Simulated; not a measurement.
As, 33 electrons, occupied as [Ar] 3d10 4p3 4f2 (not the ground configuration). All-electron calculation, scalar-relativistic Kohn-Sham, LDA (Slater exchange, Perdew-Wang correlation), spin-polarised, spherical densities, point nucleus; open shells are filled with parallel spins first. Program: a radial shooting solver on a logarithmic mesh with Libxc functionals.

Unscreened Slater integrals over Kohn-Sham orbitals (cm^-1). They are taken over the spin-up orbitals.

integral    value
F0(4f,4f)   19670
F2(4f,4f)   10399
F4(4f,4f)  6799.1
F6(4f,4f)  4982.3
F0(4f,4p)   25401
F2(4f,4p)  2843.1
G2(4f,4p)  698.66
G4(4f,4p)  452.52
F0(4f,3d)   25463
F2(4f,3d)  373.91
F4(4f,3d)  37.126
G1(4f,3d)  21.324
G3(4f,3d)  11.899
G5(4f,3d)  8.0713
F0(4f,3p)   25464
F2(4f,3p)  293.87
G2(4f,3p)  5.7980
G4(4f,3p)  3.6944
F0(4p,4p)   95023
F2(4p,4p)   50326
F0(4p,3d)  122710
F2(4p,3d)   26390
G1(4p,3d)  9725.8
G3(4p,3d)  8679.3
F0(4p,3p)  123650
F2(4p,3p)   23980
G0(4p,3p)  6086.3
G2(4p,3p)  7001.9
F0(3d,3d)  299630
F2(3d,3d)  140860
F4(3d,3d)   88073
F0(3d,3p)  308650
F2(3d,3p)  146850
G1(3d,3p)  179290
G3(3d,3p)  110050
F0(3p,3p)  320930
F2(3p,3p)  160340

Derived for the open shells (J is the average intra-shell exchange parameter used in DFT+U). 4p: J = F2/5 = 10070 cm^-1. 4f: F4/F2 = 0.654, F6/F2 = 0.479, J = (286 F2 + 195 F4 + 250 F6)/6435 = 861.8 cm^-1.

Run time: the calculation behind this took 0.24 s (wall time) on one thread (processor not recorded).
